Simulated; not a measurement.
A set of 12 reactions (ligand exchange), with CCSD(T)/CBS values in kJ/mol:

```csv
reaction,ΔE
`CN[SiH](F)Br` + CH₃OH → `CN[SiH](F)OC` + HBr,-12.0
`BCCCCl` + CH₃NH₂ → `BNC` + `CCCCl`,-157.7
`Cl[SiH2][GeH3]` + `BNC` → `B[N](C)[GeH3]` + `[SiH3]Cl`,16.0
`B[SiH2][GeH3]` + `OCO` → `BOCO` + `[SiH3][GeH3]`,-152.8
`[GeH3][SiH]1BO1` + `CN[SiH2]F` → `C[N]([GeH3])[SiH2]F` + `B1O[SiH2]1`,11.3
`F[SiH2][AlH][NH][SiH3]` + `B[SiH2]N` → `B[SiH2]N[SiH2]F` + `[AlH2][NH][SiH3]`,-85.4
`BOB[SiH2][AlH2]` + `C[SiH](S)Cl` → `BS[SiH](C)Cl` + `OB[SiH2][AlH2]`,20.0
`F[SiH2]O[SiH](F)F` + `C=C(S)S` → `C=C(S)S[SiH2]F` + `O[SiH](F)F`,62.3
`Cl[SiH2][GeH3]` + `N[SiH](O)O` → `O[SiH](O)N[SiH2]Cl` + GeH₄,-59.5
`N[SiH](F)[O][SnH3]` + CH₃SH → `CS[SiH](N)F` + `[OH][SnH3]`,76.6
`[CH3][Zn][CH2]S` + CH₃OH → `C[O][Zn][CH3]` + CH₃SH,-57.9
`B[CH](Cl)[GaH2]` + `[AsH3]` → `[GaH2][AsH2]` + `BCCl`,-19.4
```

Program: an electronic-structure code. Geometries: PBE0-D4/def2-TZVP. ΔE: electronic, gas phase. CCSD(T)/CBS is the MP2 limit (def2-TZVPP, def2-QZVPP) plus CCSD(T) − MP2 in def2-TZVPP, frozen cores. This one scheme is used for every species. DFT in def2-TZVPP. B3LYP here is the variant with VWN-RPA as its local correlation; programs differ in this. Elements past krypton have def2 core potentials. For As, Br, Ga, Ge, Sn outer-core shells are correlated without core-valence functions, which leaves a few kJ/mol of doubt a bond. Scalar relativity is left out up to krypton. One conformer a species, not always the lowest. Close contacts that the SMILES don't draw, and that count in the energies: Ga···Cl 2.52 Å in `B[CH](Cl)[GaH2]`.

Question: Give the mean, mean absolute and largest difference (level minus CCSD(T)/CBS, kJ/mol) for: PBE-D4, r2SCAN-D4, B3LYP-D4, ωB97X-V, B2PLYP, PBE, MP2/def2-TZVPP, SCS-MP2/def2-TZVPP, CCSD/def2-TZVPP, CCSD(T)/def2-TZVPP, HF/def2-QZVPP, MP2/def2-QZVPP, SCS-MP2/def2-QZVPP, MP2/CBS(def2). (Estimate.)

Answer: The calculation gave: 
```
             level  mean  mean absolute  largest
            PBE-D4   4.2           10.8    -19.2
         r2SCAN-D4   1.2            3.7     10.1
          B3LYP-D4  -0.2            4.8     10.7
           ωB97X-V  -1.2            2.6     -9.1
            B2PLYP  -1.2            4.3     -8.5
               PBE   5.4           11.4     21.7
    MP2/def2-TZVPP  -4.5            4.9    -11.6
SCS-MP2/def2-TZVPP  -4.4            6.2    -12.8
   CCSD/def2-TZVPP  -1.2            4.1     -8.0
CCSD(T)/def2-TZVPP  -1.6            2.8     -6.6
     HF/def2-QZVPP  -2.5           16.0    -44.1
    MP2/def2-QZVPP  -3.6            4.2    -11.2
SCS-MP2/def2-QZVPP  -3.7            5.3    -10.3
     MP2/CBS(def2)  -2.9            4.2    -10.3
```

The largest T1 diagnostic in the set is 0.017, for `B1O[SiH2]1` (customary mark 0.02).

CCSD(T)/CBS is a level of theory with its own doubt, and the functionals carry their triple-zeta basis error, so these figures describe this set and don't rank the functionals.

Wall-clock times of runs on species here (2 to 14 atoms): PBE-D4/def2-TZVPP single point (44 runs), 0.35 to 12 s each on 2 to 4 threads, plus one NVIDIA H100 GPU for 3 of the runs; B3LYP-D4/def2-TZVPP single point (44 runs), 0.45 to 11 s each on 2 to 4 threads, plus one NVIDIA H100 GPU for 3 of the runs; wB97X-V/def2-TZVPP single point (44 runs), 0.8 to 17 s each on 2 to 4 threads, plus one NVIDIA H100 GPU for 3 of the runs; MP2/def2-QZVPP single point (33 runs), 3.7 to 46 s each on 2 to 4 threads, plus one NVIDIA H100 GPU for 5 of the runs; CCSD(T)/def2-QZVPP single point (9 runs), 3.1 s to 2.5 min each on 2 to 4 threads, plus one NVIDIA H100 GPU for 2 of the runs; PBE0-D4/def2-TZVP vibrational analysis (35 runs), 3.5 s to 4.1 min each on 2 to 4 threads, plus one NVIDIA H100 GPU for 4 of the runs. They ran on various AMD EPYC, Arm Neoverse and Intel Xeon processors (where recorded). Some hosts and some GPUs were shared, and the program was a development build.
